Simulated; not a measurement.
Values are calculated unless marked as measured or tabulated.
All-electron atom: Sg2+ in [Rn] 5f14 6d2 7p2 (not the ground configuration).

Code: a radial shooting solver on a logarithmic mesh with Libxc functionals. Model: Dirac Kohn-Sham, PBE, spin-unpolarised, spherical densities, finite nucleus; open shells are shared between the two j in proportion to 2j + 1; Fermi nuclear charge, rms radius 5.97 fm (estimated from 0.836 A^(1/3) + 0.57 fm).

Energy parts (eV):
| part | energy |
|---|---|
| total | -1108702.14 |
| kinetic | 1495411.28 |
| electron-nucleus | -2987517.71 |
| Hartree | 400494.09 |
| exchange-correlation | -17089.79 |

Orbitals (lengths in bohr, moments of r in powers of bohr; <r^-3> diverges for s and p1/2; r(max) is where P^2 peaks; r(90%) holds 90 % of the orbital's charge):
| orbital | occ. | eigenvalue (eV) | <r^-3> | r(90%) | <r> | r(max) |
|---|---|---|---|---|---|---|
| 1s1/2 | 2 | -165139.8 | - | 0.0205 | 0.01088 | 0.006081 |
| 2s1/2 | 2 | -32695.01 | - | 0.0718 | 0.04470 | 0.03845 |
| 2p1/2 | 2 | -31764.19 | - | 0.0611 | 0.03523 | 0.02596 |
| 2p3/2 | 4 | -23793.48 | 59900 | 0.0775 | 0.04757 | 0.03692 |
| 3s1/2 | 2 | -8631.796 | - | 0.175 | 0.1176 | 0.1098 |
| 3p1/2 | 2 | -8186.373 | - | 0.167 | 0.1093 | 0.1004 |
| 3p3/2 | 4 | -6283.737 | 15850 | 0.197 | 0.1313 | 0.1218 |
| 3d3/2 | 4 | -5585.497 | 2859 | 0.175 | 0.1122 | 0.09254 |
| 3d5/2 | 6 | -5238.640 | 1995 | 0.183 | 0.1184 | 0.09793 |
| 4s1/2 | 2 | -2397.227 | - | 0.362 | 0.2528 | 0.2432 |
| 4p1/2 | 2 | -2184.066 | - | 0.361 | 0.2488 | 0.2377 |
| 4p3/2 | 4 | -1654.308 | 4517 | 0.418 | 0.2898 | 0.2774 |
| 4d3/2 | 4 | -1320.574 | 788.5 | 0.417 | 0.2820 | 0.2636 |
| 4d5/2 | 6 | -1230.270 | 531.9 | 0.432 | 0.2933 | 0.2741 |
| 4f5/2 | 6 | -790.9057 | 141.7 | 0.418 | 0.2738 | 0.2262 |
| 4f7/2 | 8 | -764.9942 | 129.7 | 0.426 | 0.2791 | 0.2307 |
| 5s1/2 | 2 | -598.4215 | - | 0.714 | 0.5067 | 0.4890 |
| 5p1/2 | 2 | -506.6068 | - | 0.735 | 0.5181 | 0.4958 |
| 5p3/2 | 4 | -362.2649 | 1222 | 0.854 | 0.6018 | 0.5727 |
| 5d3/2 | 4 | -228.2693 | 187.6 | 0.936 | 0.6470 | 0.5984 |
| 5d5/2 | 6 | -207.2958 | 123.7 | 0.976 | 0.6740 | 0.6214 |
| 5f5/2 | 6 | -54.8763 | 21.22 | 1.31 | 0.8494 | 0.6976 |
| 5f7/2 | 8 | -51.1622 | 18.92 | 1.35 | 0.8725 | 0.7121 |
| 6s1/2 | 2 | -113.3715 | - | 1.53 | 1.081 | 1.001 |
| 6p1/2 | 2 | -83.4847 | - | 1.68 | 1.175 | 1.066 |
| 6p3/2 | 4 | -57.8824 | 202.3 | 2.03 | 1.418 | 1.271 |
| 6d3/2 | 0.8 | -25.2263 | 17.93 | 2.86 | 1.914 | 1.595 |
| 6d5/2 | 1.2 | -23.2866 | 11.26 | 3.02 | 2.024 | 1.682 |
| 7p1/2 | 0.666667 | -18.0406 | - | 4.31 | 3.016 | 2.708 |
| 7p3/2 | 1.33333 | -14.6159 | 28.67 | 5.04 | 3.546 | 3.229 |

The highest occupied level is 7p3/2 at -14.616 eV. The electron density at the nucleus is 2.052e+07 e/bohr^3. Summed over all electrons, <r^2> = 72.42 bohr^2, which gives a Langevin (diamagnetic) susceptibility term of -57.4 x 10^-6 cm^3/mol.

Run time: the calculation behind this took 0.28 s (wall time) on one thread (processor not recorded).
